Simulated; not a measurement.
Two structures of CH₄BFS, singlet, reached by relaxing down either side of one saddle point (PBE0-D4/def2-TZVP). Energies are electronic, without zero-point energy. Program: an electronic-structure code. Basis: def2-TZVPP and def2-QZVPP. Cores are frozen in the correlated methods. Extrapolation: Hartree–Fock as exp(−7.88 √X), correlation as X^−2.97. First:

```
8
angstrom
B -0.1967 -0.1002 -0.4284
F -1.3393 0.1124 -1.0797
S 1.1166 -1.0211 -1.2565
H 0.4542 -1.2288 -2.4073
C -0.0213 0.4467 1.0198
H -0.1495 1.5342 1.0208
H -0.8092 0.0439 1.6647
H 0.9451 0.2126 1.4665
```

Second:

```json
{"atom": "B1", "x (Å)": "0.7719", "y (Å)": "-0.3480", "z (Å)": "-0.0342"}
{"atom": "F2", "x (Å)": "-1.5628", "y (Å)": "-0.1980", "z (Å)": "-2.0280"}
{"atom": "S3", "x (Å)": "1.4361", "y (Å)": "-1.1630", "z (Å)": "-1.2622"}
{"atom": "H4", "x (Å)": "-0.7005", "y (Å)": "-0.5504", "z (Å)": "-1.9839"}
{"atom": "C5", "x (Å)": "0.1372", "y (Å)": "0.4189", "z (Å)": "1.1117"}
{"atom": "H6", "x (Å)": "-0.1163", "y (Å)": "1.4342", "z (Å)": "0.7957"}
{"atom": "H7", "x (Å)": "-0.7831", "y (Å)": "-0.0744", "z (Å)": "1.4355"}
{"atom": "H8", "x (Å)": "0.8174", "y (Å)": "0.4804", "z (Å)": "1.9653"}
```

Task: Which bonds change from the first to the second?

Result: CH₄BFS ([CH3][B]([F])[SH]) → CH₃BS ([CH3][B][S]) + HF; bonds formed: F2–H4; bonds broken: B1–F2, S3–H4.

Task: Give the saddle point's structure and its height above each. (Judge from chemistry; the value comes from the calculation.)

Result: The calculation gives: 52.46 kcal/mol above the first and 16.89 kcal/mol above the second (CCSD(T) at an estimated basis limit (MP2 extrapolated from triple and quadruple zeta, plus CCSD(T) − MP2 in triple zeta)).
B1  (0.306, -0.278, -0.338)
F2  (-1.052, -0.127, -1.360)
S3  (1.329, -1.158, -1.354)
H4  (-0.347, -0.674, -1.921)
C5  (0.004, 0.425, 0.993)
H6  (-0.219, 1.483, 0.831)
H7  (-0.872, -0.019, 1.475)
H8  (0.853, 0.348, 1.674)
(Å)

T1 diagnostic: at most 0.016. The end structure is not quite a true minimum (one mode of 34i cm⁻¹).

Labels in which every atom is bracketed show which atoms are joined, not bond orders.

For scale, one of the runs: CCSD(T)/def2-TZVPP, 191 basis functions, launched by `dft run in.yaml --threads 2 --pin off --events-out ev --progress --plain --max-ram 4352MiB`. Time: 58 s of wall clock on 2 CPU threads of an Arm Neoverse V2; the host was shared. Peak host memory: 2.1 GiB.
